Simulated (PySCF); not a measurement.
Li2, charge +1, doublet, at the geometry optimised at the base level (a state made from the parent by changing its charge; the spin is typed, not shown lowest). Base run: PBE/STO-3G, frequencies run with PySCF.

The PySCF input:
```python
from pyscf import gto, scf, dft
from pyscf.hessian import thermo

mol = gto.M(
    atom='''
Li   -0.00000000   -0.00000000   -1.52923535
Li    0.00000000    0.00000000    1.52923535
''',
    basis='sto-3g',
    charge=1,
    spin=1,
    verbose=3,
)

mf = dft.UKS(mol)
mf.xc = 'pbe'
mf.kernel()
hess = mf.Hessian().kernel()
freq = thermo.harmonic_analysis(mf.mol, hess)
print('frequencies / cm-1', freq['freq_wavenumber'].round(1))
th = thermo.thermo(mf, freq['freq_au'], 298.15, 101325)
thermo.dump_thermo(mf.mol, th)
```

Each row names what was changed in the base input (with any setting that the change needs).

```csv
change,"lowest frequency (cm⁻¹, imaginary negative)",highest frequency (cm⁻¹),ZPE (kcal/mol),G - E (kcal/mol),S (cal/mol/K),symmetry number
base,276,276,0.40,-11.94,49.3,2
pressure (Pa) = 100,276,276,0.40,-16.04,63.0,2
temperature (K) = 600,276,276,0.40,-27.85,55.4,2
grids.level = 1,277,277,0.40,-11.94,49.3,2
"basis, same geometry = def2-TZVP",262,262,0.37,-11.98,49.4,2
temperature (K) = 400,276,276,0.40,-17.10,51.8,2
grids.level = 5,276,276,0.40,-11.94,49.3,2
"geometry = optimised, then displaced by 0.05 Å",286,286,0.41,-11.90,49.2,2
"geometry = the start, not optimised at this level",373,373,0.53,-11.60,48.4,2
```

Harmonic values, unscaled, for an ideal gas; the base geometry was optimised at the base level, and rows that don't name a geometry use it.

Open shells are given as the SCF converged; they aren't shown to be the lowest states, and a large step between rows can be another state.
